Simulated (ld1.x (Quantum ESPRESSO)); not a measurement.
## Zn: RRKJ pseudisation with PBEsol, scalar-relativistic reference atom.

ld1.x (Quantum ESPRESSO) 7.5 was run on this input:

```
&input
   title='Zn', zed=30., rel=1, dft='PBESOL', iswitch=3,
   config='[Ar] 3d10 4s1 4p0 4f-2',
   nld=4, rlderiv=1.60, eminld=-9.0, emaxld=5.0, deld=0.04
 /
 &inputp
   pseudotype=2, tm=.false., lloc=0,
   nlcc=.true., rcore=0.40,
   file_pseudopw='Zn.UPF', file_wfcaegen='ae.wfc', file_wfcncgen='nc.wfc', file_beta='beta', file_chi='chi'
 /
4
3P  2  1   6.00   0.00  0.65  0.65  0.0
3D  3  2  10.00   0.00  0.75  0.75  0.0
4F  4  3  -2.00  -0.05  1.35  1.35  0.0
4S  1  0   1.00   0.00  1.45  1.45  0.0
 &test
   configts(1)='3p6 3d10 4s1 4p0'
 /
```

Command:

```bash
ld1.x < Zn.in > Zn.out
```

Resulting log (shortened: banner, matrices, multipoles, cross overlaps and the repeated all-electron block are left out):

```
Program LD1 v.7.5
     --------------------------- All-electron run ----------------------------

     Zn
     scalar relativistic calculation

     atomic number is 30.00
     dft =PBESOL   lsd =0 sic =0 latt =0  beta=0.20 tr2=1.0E-14
     Exchange-correlation= PBESOL
                           (   1   4  10   8   0   0   0)
     mesh =1201 r(mesh) =  99.36527 a.u. xmin = -7.00 dx = 0.01250
     1 Ry =  13.60569312 eV, c = 137.03599908

     n l     nl                  e(Ry)          e(Ha)          e(eV)
     1 0     1S 1( 2.00)      -700.2181      -350.1091     -9526.9528
     2 0     2S 1( 2.00)       -85.7570       -42.8785     -1166.7835
     2 1     2P 1( 6.00)       -74.4532       -37.2266     -1012.9877
     3 0     3S 1( 2.00)       -10.1865        -5.0933      -138.5949
     3 1     3P 1( 6.00)        -6.8311        -3.4156       -92.9424
     3 2     3D 1(10.00)        -1.4547        -0.7273       -19.7920
     4 0     4S 1( 1.00)        -1.0279        -0.5139       -13.9846
     4 1     4P 1( 0.00)        -0.5666        -0.2833        -7.7086

     final scf error:  3.9E-15 reached in  28 iterations

     Etot =   -3588.475779 Ry,   -1794.237890 Ha,  -48823.700232 eV

     Ekin =    3645.269627 Ry,    1822.634813 Ha,   49596.419889 eV
     Encl =   -8630.348858 Ry,   -4315.174429 Ha, -117421.878106 eV
     Eh   =    1536.321844 Ry,     768.160922 Ha,   20902.723551 eV
     Exc  =    -139.718392 Ry,     -69.859196 Ha,   -1900.965567 eV

     normalization and overlap integrals

     s(1S/1S) =  1.000000  <r> =   0.0503  <r2> =    0.0034  r(max) =   0.0329
     s(2S/2S) =  1.000000  <r> =   0.2264  <r2> =    0.0604  r(max) =   0.1894
     s(2P/2P) =  1.000000  <r> =   0.1984  <r2> =    0.0482  r(max) =   0.1513
     s(3S/3S) =  1.000000  <r> =   0.6819  <r2> =    0.5376  r(max) =   0.5908
     s(3P/3P) =  1.000000  <r> =   0.7141  <r2> =    0.6030  r(max) =   0.5908
     s(3D/3D) =  1.000000  <r> =   0.8969  <r2> =    1.0764  r(max) =   0.5691
     s(4S/4S) =  1.000000  <r> =   2.3903  <r2> =    6.5813  r(max) =   1.9864
     s(4P/4P) =  1.000000  <r> =   3.1352  <r2> =   11.4580  r(max) =   2.5189

     ------------------------ End of All-electron run ------------------------

     --------------------- Generating NC pseudopotential ---------------------

      Generating local pot.: lloc=0, matching radius rcloc =   1.4500

      Computing core charge for nlcc:

       r > 0.40 : true rho core
       r < 0.40 : rho core = a sin(br)/r    a=  25.77  b=   6.27

      Integrated core pseudo-charge :   3.82

      Wfc   3P  rcut= 0.653  Estimated cut-off energy=      410.49 Ry
      This function has    0 nodes for 0 < r <    0.653

      Wfc   3D  rcut= 0.759  Estimated cut-off energy=      402.30 Ry
      This function has    0 nodes for 0 < r <    0.759

      Wfc   4F  rcut= 1.348  Estimated cut-off energy=      153.55 Ry
      This function has    0 nodes for 0 < r <    1.348

     ------------------- End of pseudopotential generation -------------------

     Computing logarithmic derivative in   1.59611

       Warning: n=2, l=1 expected 0 nodes, found 1
       Setting wfc to zero for this iteration
       (This warning will only be printed once per wavefunction)

     Computing logarithmic derivative in   1.59611
     Computing the partial wave expansion
       no projector for channel:   0
     R is outside the sphere for l=    1 j= 0.00
     R is outside the sphere for l=    2 j= 0.00
     R is outside the sphere for l=    3 j= 0.00

     ---------------------- Testing the pseudopotential ----------------------

     Zn
     scalar relativistic calculation

     atomic number is 30.00   valence charge is 18.00
     dft =PBESOL   lsd =0 sic =0 latt =0  beta=0.20 tr2=1.0E-14
     mesh =1201 r(mesh) =  99.36527 xmin = -7.00 dx = 0.01250

     n l     nl             e AE (Ry)        e PS (Ry)    De AE-PS (Ry)
     2 1     3P   1( 6.00)       -6.83114       -6.83114       -0.00000
     3 2     3D   1(10.00)       -1.45468       -1.45469        0.00000
     1 0     4S   1( 1.00)       -1.02785       -1.02785       -0.00000
     3 1     4P   1( 0.00)       -0.56657       -0.48892       -0.07766  !

     eps = 8.6E-15  iter = 10

     Etot =   -3588.475779 Ry,   -1794.237890 Ha,  -48823.700232 eV
     Etotps =  -358.181657 Ry,    -179.090829 Ha,   -4873.309710 eV

     Ekin =     270.663508 Ry,     135.331754 Ha,    3682.564623 eV
     Encl =    -566.180976 Ry,    -283.090488 Ha,   -7703.284612 eV
     Ehrt =     301.584658 Ry,     150.792329 Ha,    4103.268313 eV
     Ecxc =     -48.302532 Ry,     -24.151266 Ha,    -657.189429 eV
     (Ecc =      -8.356198 Ry,      -4.178099 Ha,    -113.691872 eV)
     Epseu=    -315.946315 Ry,    -157.973158 Ha,   -4298.668606 eV

     ---------------------- End of pseudopotential test ----------------------
```

Generation and configuration tests took about 2.4 s on one core of a shared server CPU.

Transferability test of the new file with ld1.x, input:

```
&input
   title='Zn', zed=30., rel=1, dft='PBESOL', iswitch=2,
   config='[Ar] 3d10 4s1 4p0 4f-2'
 /
 &test
   file_pseudo='Zn.UPF', nconf=8,
   configts(1)='3p6 3d10 4s1 4p0',
   configts(2)='3p6 3d10 4s2 4p0',
   configts(3)='3p6 3d10 4s0 4p0',
   configts(4)='3p6 3d9 4s0 4p0',
   configts(5)='3p6 3d9 4s2 4p0',
   configts(6)='3p6 3d10 4s1 4p1',
   configts(7)='3p6 3d10 4s1.5 4p0',
   configts(8)='3p6 3d10 4s0 4p1'
 /
```

```bash
ld1.x < Zn.test.in > Zn.test.out
```

Pseudopotential blocks of its output, shortened (energy terms left out; the distinct warnings before each block abridged to one line each):

```
     Warning: n=2, l=1 expected 0 nodes, found 1
     ---------------------- Testing the pseudopotential ----------------------

     n l     nl             e AE (Ry)        e PS (Ry)    De AE-PS (Ry)
     2 1     3P   1( 6.00)       -6.83114       -6.83114       -0.00000
     3 2     3D   1(10.00)       -1.45468       -1.45469        0.00000
     1 0     4S   1( 1.00)       -1.02785       -1.02785       -0.00000
     3 1     4P   1( 0.00)       -0.56657       -0.48892       -0.07766  !

     eps = 9.9E-15  iter = 14

     Etot =   -3588.475779 Ry,   -1794.237890 Ha,  -48823.700231 eV
     Etotps =  -358.181662 Ry,    -179.090831 Ha,   -4873.309780 eV

     ---------------------- End of pseudopotential test ----------------------

          ---------------------- Testing the pseudopotential ----------------------

     n l     nl             e AE (Ry)        e PS (Ry)    De AE-PS (Ry)
     2 1     3P   1( 6.00)       -6.11918       -6.12535        0.00617  !
     3 2     3D   1(10.00)       -0.74737       -0.75209        0.00472
     1 0     4S   1( 2.00)       -0.44082       -0.44040       -0.00042
     3 1     4P   1( 0.00)       -0.07904       -0.04631       -0.03273  !

     eps = 1.6E-15  iter = 22

     Etot =   -3589.203378 Ry,   -1794.601689 Ha,  -48833.599715 eV
     Etotps =  -358.909029 Ry,    -179.454514 Ha,   -4883.206107 eV
     dEtot_ae =      -0.727599 Ry
     dEtot_ps =      -0.727367 Ry,   Delta E=      -0.000232 Ry

     ---------------------- End of pseudopotential test ----------------------

          ---------------------- Testing the pseudopotential ----------------------

     n l     nl             e AE (Ry)        e PS (Ry)    De AE-PS (Ry)
     2 1     3P   1( 6.00)       -7.65251       -7.64665       -0.00585  !
     3 2     3D   1(10.00)       -2.26633       -2.26219       -0.00415
     1 0     4S   1( 0.00)       -1.67795       -1.68036        0.00241
     3 1     4P   1( 0.00)       -1.13417       -1.00837       -0.12579  !

     eps = 9.3E-15  iter = 13

     Etot =   -3587.127202 Ry,   -1793.563601 Ha,  -48805.351898 eV
     Etotps =  -356.831997 Ry,    -178.415999 Ha,   -4854.946648 eV
     dEtot_ae =       1.348578 Ry
     dEtot_ps =       1.349665 Ry,   Delta E=      -0.001088 Ry

     ---------------------- End of pseudopotential test ----------------------

          Warning: n=3, l=2 expected 0 nodes, found 1
     ---------------------- Testing the pseudopotential ----------------------

     n l     nl             e AE (Ry)        e PS (Ry)    De AE-PS (Ry)
     2 1     3P   1( 6.00)       -9.17772       -9.24446        0.06674  !
     3 2     3D   1( 9.00)       -3.72556       -3.78267        0.05711  !
     1 0     4S   1( 0.00)       -2.59338       -2.60183        0.00845  !
     3 1     4P   1( 0.00)       -1.93722       -1.71557       -0.22165  !

     eps = 3.6E-16  iter = 12

     Etot =   -3584.149866 Ry,   -1792.074933 Ha,  -48764.843178 eV
     Etotps =  -353.830777 Ry,    -176.915389 Ha,   -4814.112972 eV
     dEtot_ae =       4.325914 Ry
     dEtot_ps =       4.350885 Ry,   Delta E=      -0.024972 Ry

     ---------------------- End of pseudopotential test ----------------------

          ---------------------- Testing the pseudopotential ----------------------

     n l     nl             e AE (Ry)        e PS (Ry)    De AE-PS (Ry)
     2 1     3P   1( 6.00)       -7.36605       -7.42535        0.05930  !
     3 2     3D   1( 9.00)       -1.93657       -1.98495        0.04838  !
     1 0     4S   1( 2.00)       -1.17029       -1.16601       -0.00428
     3 1     4P   1( 0.00)       -0.65881       -0.55129       -0.10751  !

     eps = 9.8E-15  iter = 17

     Etot =   -3587.885309 Ry,   -1793.942655 Ha,  -48815.666476 eV
     Etotps =  -357.565548 Ry,    -178.782774 Ha,   -4864.927113 eV
     dEtot_ae =       0.590470 Ry
     dEtot_ps =       0.616115 Ry,   Delta E=      -0.025645 Ry

     ---------------------- End of pseudopotential test ----------------------

          ---------------------- Testing the pseudopotential ----------------------

     n l     nl             e AE (Ry)        e PS (Ry)    De AE-PS (Ry)
     2 1     3P   1( 6.00)       -6.28402       -6.34657        0.06254  !
     3 2     3D   1(10.00)       -0.90851       -0.96952        0.06101  !
     1 0     4S   1( 1.00)       -0.54469       -0.58454        0.03985  !
     3 1     4P   1( 1.00)       -0.15388       -0.13602       -0.01787  !

     eps = 4.3E-15  iter = 16

     Etot =   -3588.826618 Ry,   -1794.413309 Ha,  -48828.473630 eV
     Etotps =  -358.487050 Ry,    -179.243525 Ha,   -4877.464786 eV
     dEtot_ae =      -0.350838 Ry
     dEtot_ps =      -0.305387 Ry,   Delta E=      -0.045451 Ry

     ---------------------- End of pseudopotential test ----------------------

          ---------------------- Testing the pseudopotential ----------------------

     n l     nl             e AE (Ry)        e PS (Ry)    De AE-PS (Ry)
     2 1     3P   1( 6.00)       -6.45945       -6.46270        0.00325
     3 2     3D   1(10.00)       -1.08586       -1.08833        0.00247
     1 0     4S   1( 1.50)       -0.72436       -0.72400       -0.00036
     3 1     4P   1( 0.00)       -0.30877       -0.25309       -0.05568  !

     eps = 8.9E-15  iter = 16

     Etot =   -3588.913068 Ry,   -1794.456534 Ha,  -48829.649846 eV
     Etotps =  -358.618889 Ry,    -179.309445 Ha,   -4879.258553 eV
     dEtot_ae =      -0.437289 Ry
     dEtot_ps =      -0.437227 Ry,   Delta E=      -0.000062 Ry

     ---------------------- End of pseudopotential test ----------------------

          ---------------------- Testing the pseudopotential ----------------------

     n l     nl             e AE (Ry)        e PS (Ry)    De AE-PS (Ry)
     2 1     3P   1( 6.00)       -6.96687       -7.03453        0.06767  !
     3 2     3D   1(10.00)       -1.58570       -1.65178        0.06608  !
     1 0     4S   1( 0.00)       -1.10961       -1.15189        0.04228  !
     3 1     4P   1( 1.00)       -0.63646       -0.58462       -0.05183  !

     eps = 6.1E-15  iter = 18

     Etot =   -3588.008485 Ry,   -1794.004242 Ha,  -48817.342364 eV
     Etotps =  -357.628498 Ry,    -178.814249 Ha,   -4865.783594 eV
     dEtot_ae =       0.467295 Ry
     dEtot_ps =       0.553165 Ry,   Delta E=      -0.085870 Ry

     ---------------------- End of pseudopotential test ----------------------
```
